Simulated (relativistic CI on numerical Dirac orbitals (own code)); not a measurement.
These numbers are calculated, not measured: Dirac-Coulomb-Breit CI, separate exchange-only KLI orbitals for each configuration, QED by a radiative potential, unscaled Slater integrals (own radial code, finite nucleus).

The strongest absorption lines from the ground level of an ion, among the configurations computed and to levels below about 2480 eV (vacuum wavelength in Å, gf): 8.2499 (0.00064), 8.3354 (0.0032), 11.839 (0.8), 11.859 (1.4), 12.081 (0.017), 12.258 (0.59), 12.687 (0.2), 12.808 (0.002).

(1) Which ion is it?
A. No⁷⁹⁺
B. Lv⁹³⁺
C. Mt⁸⁶⁺
D. Mt⁸⁴⁺

Results:

(1) C. Mt⁸⁶⁺ has 23 electrons and the ground level 3s²3p⁶3d⁵ ²D5/2; the strongest line goes to 3s²3p⁵3d⁶ ²D°5/2. The pattern of lines fixes the number of electrons, and along that sequence the line energies rise steadily with the charge (about as its square where n changes within one kind of shell, about linearly where n is kept but much faster in heavy ions where fine structure, which grows about as Z⁴, sets the gap, and irregularly where shells cross), which fixes Z. Configurations outside the model, such as inner-shell arrays, can give stronger lines. At this charge energies of transitions that change n are usually good to better than 1 %, and those within a shell (Δn = 0) to a few per cent.

LS names give the leading component of a level, which can be under half, so a name can repeat, a term be missing and a line seem to break the LS rules.

Run time: the calculation behind this took 2.1 s (wall time) on one thread (processor not recorded).
